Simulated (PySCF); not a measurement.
**Substituent effects on chemical shifts**

Parent skeleton `[GaH3-:1][n+:2]1[cH:3][cH:4][cH:5][cH:6][cH:7]1`; one hydrogen on atom 5 is replaced by X. Hydrogens on one atom are averaged.

[PySCF 2.14.0 with density-fitted response routines: PBE0-D3(BJ)/def2-SVP structure; NMR shieldings at PBE0/pcSseg-1/GIAO; one computed conformer; no relativistic terms; no solvent; fast rotation and ring inversion assumed for equivalent nuclei]

References, each an isolated molecule treated in the same way: $^{71}$Ga against GaH4-; NH3 for $^{15}$N; TMS for $^{13}$C, $^{1}$H.

(1) Give δ (ppm) for X = cPr, OCHO, OGeH3, SCH3, C(S)CH3, CN, BF2, Br, OCH3.

(2) Which position responds most, and to which substituents?

Answers

(1) 
```csv
X,SMILES,Ga1,N2,C3/C7,C4/C6,C5,H(Ga1),H(C3)/H(C7),H(C4)/H(C6)
cPr,[GaH3-][n+]1ccc(C2CC2)cc1,218.4,288.8,154.3,125.4,164.8,4.65,8.65,6.96
OCHO,O=COc1cc[n+]([GaH3-])cc1,223.7,294.0,157.3,120.0,164.7,4.72,8.89,8.04
OGeH3,[GaH3-][n+]1ccc([O][GeH3])cc1,217.0,274.1,156.5,117.5,173.1,4.62,8.62,6.70
SCH3,CSc1cc[n+]([GaH3-])cc1,224.1,301.4,155.2,138.6,161.1,4.71,8.84,7.76
C(S)CH3,CC(=S)c1cc[n+]([GaH3-])cc1,223.3,310.4,155.7,125.2,145.4,4.74,9.02,8.13
CN,N#Cc1cc[n+]([GaH3-])cc1,232.1,312.5,155.7,133.2,128.8,4.78,9.05,7.62
BF2,FB(F)c1cc[n+]([GaH3-])cc1,227.3,316.3,155.1,136.9,139.6,4.76,9.06,7.97
Br,[GaH3-][n+]1ccc(Br)cc1,225.8,295.8,155.1,134.1,158.9,4.71,8.72,7.56
OCH3,COc1cc[n+]([GaH3-])cc1,217.8,275.8,156.4,113.8,171.7,4.64,8.66,6.78
```

(2) C5: from 128.8 ppm with CN to 173.1 ppm with OGeH3.

Experimental scales use liquid or dissolved standards, which lie at an offset from isolated NH3 (liquid NH3: subtract about 20 ppm). Unscaled 15N shifts of sp2 nitrogen come out 20 to 40 ppm too high even then.

Spin–orbit coupling is absent, so the carbon bonded to Br is computed too deshielded.

Cost: 9 timed runs behind this (PBE0/pcSseg-1 NMR shielding; inputs of 15 to 22 atoms) needed 43 s to 1.9 min of wall time each (median 68 s), on one thread of various Arm Neoverse processors. The hosts were shared, so the times are rough.
